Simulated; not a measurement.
Reactions of C2H7BO2 (`CBOCO`).

Isolated molecules relaxed with PBE0-D4/def2-TZVP; ΔE leaves out vibrations. CBS: MP2 limit from def2 TZ/QZ plus the TZ coupled-cluster correction, frozen cores. This one scheme is used for every species. DFT in def2-TZVPP. B3LYP here is the variant with VWN-RPA as its local correlation; programs differ in this. Each species was taken in one conformer, which may not be the lowest.

| reaction | CCSD(T)/CBS(def2) (kJ/mol) |
| --- | --- |
| `CBOCO` + `C=CF` → `C=C(F)BC` + `OCO` | 115 |
| `CBOCO` + `[SiH3]S` → `CBS[SiH3]` + `OCO` | ? |
| `CBOCO` + `NCS` → `CBSCN` + `OCO` | 26 |
| `CBOCO` + `BN` → `BNC` + `BOCO` | ? |
| `CBOCO` + `[SiH3]OB(S)O[SiH3]` → `OCOB[SiH3]` + `COB(S)O[SiH3]` | 211 |
| `CBOCO` + `OCO` → `CC(O)O` + `BOCO` | 30 |
| `CBOCO` + `N=C=CO` → `OBOCO` + `CC=C=N` | ? |
| `CBOCO` + `C#CS` → `C#CSCO` + `CBO` | -23 |
| `CBOCO` + `F[Si](F)(F)[SiH3]` → `CB[Si](F)(F)F` + `OCO[SiH3]` | 80 |
| `CBOCO` + `N[SiH2]N` → `N[SiH2]NCO` + `CBO` | -7 |

Q: Fill in the missing values. (Estimate.)

A: The calculation gave: `CBOCO` + `[SiH3]S` → `CBS[SiH3]` + `OCO`: +48.0 kJ/mol; `CBOCO` + `BN` → `BNC` + `BOCO`: +82.7 kJ/mol; `CBOCO` + `N=C=CO` → `OBOCO` + `CC=C=N`: -196.1 kJ/mol.

Largest T1 diagnostic: 0.014, for `N=C=CO`.

Wall times of runs on species here: PBE0-D4/def2-TZVP vibrational analysis (20 runs), 9 s to 3.4 min each. They ran on 2 to 4 threads of various AMD EPYC, Arm Neoverse and Intel Xeon processors (where recorded). Some shared hosts; development build.
